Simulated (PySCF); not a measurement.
Level of theory: r2SCAN-D4/def2-TZVP (PySCF). Gas-phase values, no solvent. One relaxed conformer stands for a flexible species; it need not be the lowest. Excitations are Tamm–Dancoff values on a coarser integration grid. The basis has no diffuse functions, so Rydberg states are missing or too high.

Reference species (SMILES): `[CH3][Al]([CH3])[CH3]` (neutral, multiplicity 1).

```json
{
  "S1 excitation (TDA)": "5.75 eV",
  "T1 excitation (TDA)": "5.36 eV"
}
```

Changed species: `[CH3][Al]([OH])[CH3]` (C–Al–O–H torsion 2°) (1 of 3 CH3 replaced by OH; the reference has 0 of 3 CH3 replaced by OH).

### Question
What does the change do to the S1 excitation (TDA) and T1 excitation (TDA)?

### Answer
the S1 excitation (TDA) goes up by 0.54 eV, to 6.29 eV; the T1 excitation (TDA) increases by 0.51 eV, to 5.87 eV.
